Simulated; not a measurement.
# Nudged elastic band run: H$_{10}$OSi$_{3}$

input.yaml

```yaml
crystal:
  periodic: [false, false, false]
  atoms:
    - { symbol: Si, position_ang: [-0.530747, 0.779294, 0.0172] }
    - { symbol: O, position_ang: [-1.25117, 0.69202, 1.473857] }
    - { symbol: Si, position_ang: [-1.803798, 0.1723, 2.914302] }
    - { symbol: H, position_ang: [-2.407861, -1.166553, 2.774675] }
    - { symbol: H, position_ang: [-0.698734, 0.097829, 3.888296] }
    - { symbol: H, position_ang: [-2.823974, 1.110468, 3.413191] }
    - { symbol: H, position_ang: [0.903412, 1.079958, 0.177782] }
    - { symbol: H, position_ang: [-1.160929, 1.845225, -0.779082] }
    - { symbol: H, position_ang: [-0.670231, -0.502518, -0.700493] }
    - { symbol: Si, position_ang: [2.14843, -3.252182, 1.148685] }
    - { symbol: H, position_ang: [1.306492, -4.395828, 0.750269] }
    - { symbol: H, position_ang: [2.793183, -2.673946, -0.045208] }
    - { symbol: H, position_ang: [3.182399, -3.707617, 2.096956] }
    - { symbol: H, position_ang: [1.307628, -2.22665, 1.797069] }
basis:
  gaussian: { orbitals: "6-31G*" }
hamiltonian:
  xc: hf
neb:
  order_check: false
  images: 5
  f_tol: 0.5
  max_iterations: 60
  final_atoms:
    - { symbol: Si, position_ang: [0.55073056, -0.35243236, -0.6963482] }
    - { symbol: O, position_ang: [-0.1848931, -0.2904202, 2.63864013] }
    - { symbol: Si, position_ang: [-1.64046299, -0.31801419, 3.42285058] }
    - { symbol: H, position_ang: [-2.62409216, -0.84435858, 2.46907368] }
    - { symbol: H, position_ang: [-1.57520056, -1.18484822, 4.61595726] }
    - { symbol: H, position_ang: [-2.03596837, 1.03402334, 3.86268079] }
    - { symbol: H, position_ang: [1.23767841, 0.86684738, -0.22027904] }
    - { symbol: H, position_ang: [-0.90393525, -0.19428368, -0.50240412] }
    - { symbol: H, position_ang: [0.80156722, -0.4698059, -2.15144402] }
    - { symbol: Si, position_ang: [1.37338386, -2.26225916, 0.41296149] }
    - { symbol: H, position_ang: [0.27272001, -3.12768774, 0.88420279] }
    - { symbol: H, position_ang: [2.21556455, -3.06259264, -0.50580597] }
    - { symbol: H, position_ang: [2.21652984, -1.88795969, 1.56890452] }
    - { symbol: H, position_ang: [0.59047798, -0.05440836, 3.12850913] }
  initial_path:
    images:
      - { positions_ang: [[-0.530747, 0.779294, 0.0172], [-1.25117, 0.69202, 1.473857], [-1.803798, 0.1723, 2.914302], [-2.407861, -1.166553, 2.774675], [-0.698734, 0.097829, 3.888296], [-2.823974, 1.110468, 3.413191], [0.903412, 1.079958, 0.177782], [-1.160929, 1.845225, -0.779082], [-0.670231, -0.502518, -0.700493], [2.14843, -3.252182, 1.148685], [1.306492, -4.395828, 0.750269], [2.793183, -2.673946, -0.045208], [3.182399, -3.707617, 2.096956], [1.307628, -2.22665, 1.797069]] }
      - { positions_ang: [[-0.34707168, 0.51336089, 0.00751279], [-0.83573035, 0.4644374, 1.65516891], [-1.64687454, -0.01148645, 2.93301025], [-2.35564158, -1.18416973, 2.58552642], [-0.76131672, -0.30186782, 3.97824371], [-2.5550914, 1.02216948, 3.40044974], [1.06993495, 0.70979101, -0.04176528], [-0.99278008, 1.61975358, -0.6936457], [-0.6688891, -0.73959465, -0.63042407], [1.87144687, -2.83807945, 1.04118614], [1.03614656, -4.00082623, 0.73692125], [2.70547418, -2.50666476, -0.02034417], [2.68144219, -3.07239658, 2.13972516], [1.09305072, -1.82262668, 1.83593385]] }
      - { positions_ang: [[-0.16339635, 0.24742779, -0.00217442], [-0.4202907, 0.23685479, 1.83648083], [-1.48995109, -0.1952729, 2.95171849], [-2.30342216, -1.20178647, 2.39637784], [-0.82389945, -0.70156463, 4.06819143], [-2.2862088, 0.93387096, 3.38770847], [1.23645789, 0.33962402, -0.26131257], [-0.82463116, 1.39428215, -0.60820941], [-0.6675472, -0.9766713, -0.56035513], [1.59446373, -2.42397689, 0.93368729], [0.76580111, -3.60582447, 0.7235735], [2.61776535, -2.33938353, 0.00451966], [2.18048538, -2.43717616, 2.18249433], [0.87847344, -1.41860335, 1.87479869]] }
      - { positions_ang: [[0.02027897, -0.01850532, -0.01186163], [-0.00485106, 0.00927219, 2.01779274], [-1.33302763, -0.37905935, 2.97042674], [-2.25120273, -1.2194032, 2.20722926], [-0.88648217, -1.10126145, 4.15813914], [-2.01732619, 0.84557244, 3.37496721], [1.40298084, -0.03054297, -0.48085985], [-0.65648224, 1.16881073, -0.52277311], [-0.66620531, -1.21374796, -0.4902862], [1.3174806, -2.00987434, 0.82618843], [0.49545567, -3.2108227, 0.71022575], [2.53005653, -2.17210229, 0.02938349], [1.67952857, -1.80195575, 2.22526349], [0.66389615, -1.01458003, 1.91366354]] }
      - { positions_ang: [[0.19709617, -0.12981434, -0.24002382], [-0.06486507, -0.09062528, 2.22474187], [-1.43550609, -0.35871097, 3.12123469], [-2.37549921, -1.09438832, 2.29451073], [-1.11605497, -1.12912371, 4.31074518], [-2.02354025, 0.9083894, 3.5375384], [1.34788003, 0.26858715, -0.39399958], [-0.73896658, 0.71444593, -0.51598345], [-0.1769478, -0.96576727, -1.04400547], [1.33611502, -2.09400261, 0.68844612], [0.42121045, -3.18311105, 0.7682181], [2.42522587, -2.4689324, -0.149013], [1.85852899, -1.83062373, 2.00647717], [0.63942343, -0.6945228, 2.31861207]] }
      - { positions_ang: [[0.37391336, -0.24112335, -0.46818601], [-0.12487909, -0.19052274, 2.431691], [-1.53798454, -0.33836258, 3.27204263], [-2.49979568, -0.96937345, 2.38179221], [-1.34562776, -1.15698596, 4.46335122], [-2.02975431, 0.97120637, 3.7001096], [1.29277922, 0.56771726, -0.30713931], [-0.82145092, 0.26008112, -0.50919378], [0.31230971, -0.71778658, -1.59772475], [1.35474944, -2.17813089, 0.5507038], [0.34696523, -3.15539939, 0.82621044], [2.32039521, -2.76576252, -0.32740949], [2.03752941, -1.85929171, 1.78769084], [0.6149507, -0.37446558, 2.7235606]] }
      - { positions_ang: [[0.55073056, -0.35243236, -0.6963482], [-0.1848931, -0.2904202, 2.63864013], [-1.64046299, -0.31801419, 3.42285058], [-2.62409216, -0.84435858, 2.46907368], [-1.57520056, -1.18484822, 4.61595726], [-2.03596837, 1.03402334, 3.86268079], [1.23767841, 0.86684738, -0.22027904], [-0.90393525, -0.19428368, -0.50240412], [0.80156722, -0.4698059, -2.15144402], [1.37338386, -2.26225916, 0.41296149], [0.27272001, -3.12768774, 0.88420279], [2.21556455, -3.06259264, -0.50580597], [2.21652984, -1.88795969, 1.56890452], [0.59047798, -0.05440836, 3.12850913]] }
```

Command:

```bash
$ dft run input.yaml --threads 1 --pin off --max-ram 2048MiB --backend cpu --events-out ev --progress --plain --runs-dir out
```

Output, in part (warnings, iteration lines, the closing report on the highest movable image, with atoms numbered from 0):

```
NEB end point (image 0): max|allowed force component| = 1.404e-2 eV/Å (the criterion of neb.relax_end_points is 1.000e-1)
NEB end point (image 6): max|allowed force component| = 1.720e-2 eV/Å (the criterion of neb.relax_end_points is 1.000e-1)
NEB iter   1: max|band force component| = 1.121e1 eV/Å  barrier→ = 6.9779 eV  barrier← = 5.7077 eV  Δτ_max = 0.2000 Å  (225 SCF iters)
NEB iter   2: max|band force component| = 3.469e0 eV/Å  barrier→ = 5.6279 eV  barrier← = 4.3577 eV  Δτ_max = 0.1978 Å  (148 SCF iters)
NEB iter   3: max|band force component| = 1.443e0 eV/Å  barrier→ = 4.7101 eV  barrier← = 3.4399 eV  Δτ_max = 0.1985 Å  (143 SCF iters)
NEB iter   4: max|band force component| = 7.757e-1 eV/Å  barrier→ = 4.3420 eV  barrier← = 3.0718 eV  CI = image 3  Δτ_max = 0.1402 Å  (144 SCF iters)
NEB iter   5: max|band force component| = 1.017e0 eV/Å  barrier→ = 4.2408 eV  barrier← = 2.9707 eV  CI = image 3  Δτ_max = 0.0726 Å  (138 SCF iters)
NEB iter   6: max|band force component| = 8.544e-1 eV/Å  barrier→ = 4.1989 eV  barrier← = 2.9287 eV  CI = image 3  Δτ_max = 0.1440 Å  (137 SCF iters)
NEB iter   7: max|band force component| = 7.330e-1 eV/Å  barrier→ = 4.0861 eV  barrier← = 2.8160 eV  CI = image 3  Δτ_max = 0.1987 Å  (137 SCF iters)
NEB iter   8: max|band force component| = 5.736e-1 eV/Å  barrier→ = 3.9723 eV  barrier← = 2.7021 eV  CI = image 3  Δτ_max = 0.1987 Å  (142 SCF iters)
NEB iter   9: max|band force component| = 4.977e-1 eV/Å  barrier→ = 3.9037 eV  barrier← = 2.6335 eV  CI = image 3  Δτ_max = 0.0000 Å  (301 SCF iters)
Total energy: -25778.46107360 eV, -947.3409711863 hartree
Atom 0 at     0.012653    -0.113184     0.081819 Å, force    -0.489061    -0.004254    -0.095775 eV/Å
Atom 1 at    -0.209287    -0.153298     1.919805 Å, force     0.209059     0.156021    -0.170742 eV/Å
Atom 2 at    -1.583345    -0.092045     2.957360 Å, force    -0.101399    -0.175411     0.053505 eV/Å
Atom 3 at    -2.634462    -0.906756     2.333487 Å, force     0.041095     0.071747     0.047239 eV/Å
Atom 4 at    -1.111615    -0.685291     4.211578 Å, force    -0.034093     0.031403    -0.013034 eV/Å
Atom 5 at    -2.016372     1.294685     3.133501 Å, force     0.118272     0.017992    -0.084150 eV/Å
Atom 6 at     1.213279     0.483147    -0.507546 Å, force     0.089536    -0.091925     0.114584 eV/Å
Atom 7 at    -0.986544     0.997554     0.014877 Å, force     0.043531    -0.060784     0.019849 eV/Å
Atom 8 at    -0.644157    -1.204047    -0.650088 Å, force     0.041534     0.099167    -0.089463 eV/Å
Atom 9 at     1.660983    -2.366781     0.892189 Å, force     0.350857     0.027442     0.119289 eV/Å
Atom 10 at     0.977709    -3.631241     0.490561 Å, force    -0.065013     0.062536    -0.030050 eV/Å
Atom 11 at     2.735893    -2.153423    -0.116185 Å, force     0.025564    -0.063211    -0.038548 eV/Å
Atom 12 at     2.392402    -2.745572     2.148818 Å, force    -0.000242    -0.004550    -0.107258 eV/Å
Atom 13 at     0.486963    -0.871949     2.017322 Å, force    -0.229640    -0.066172     0.274552 eV/Å
Dipole moment:    -0.841431     0.647900     0.543513 e Å
```

It converged. The threshold of 0.5 eV/Å is loose, so the images may lie well off the minimum-energy path. Neighbouring images differ by up to 3.6 eV, so the band resolves the path poorly. The order of the point at the top wasn't checked. The orbitals stay closed-shell, which can raise the energy where a bond breaks towards radicals; this wasn't checked here.

Final band (atoms are numbered from 1 in the order of the input):

```csv
image,path coordinate (Å),energy (eV),Si1–O2 (Å),Si10–H14 (Å),Si1–Si10 (Å)
0,0.00,0.00,1.63,1.48,4.97
1,1.45,0.03,1.63,1.47,4.35
2,2.89,0.28,1.64,1.47,3.65
3,4.34,3.90,1.85,2.21,2.91
4,6.03,2.02,2.88,2.63,2.41
5,7.73,1.34,3.56,3.39,2.35
6,9.43,1.27,3.42,3.59,2.36
```

Time of the run: 2.1 min on 1 thread of Arm Neoverse V1, with other jobs on the host, peak memory 0.18 GiB.
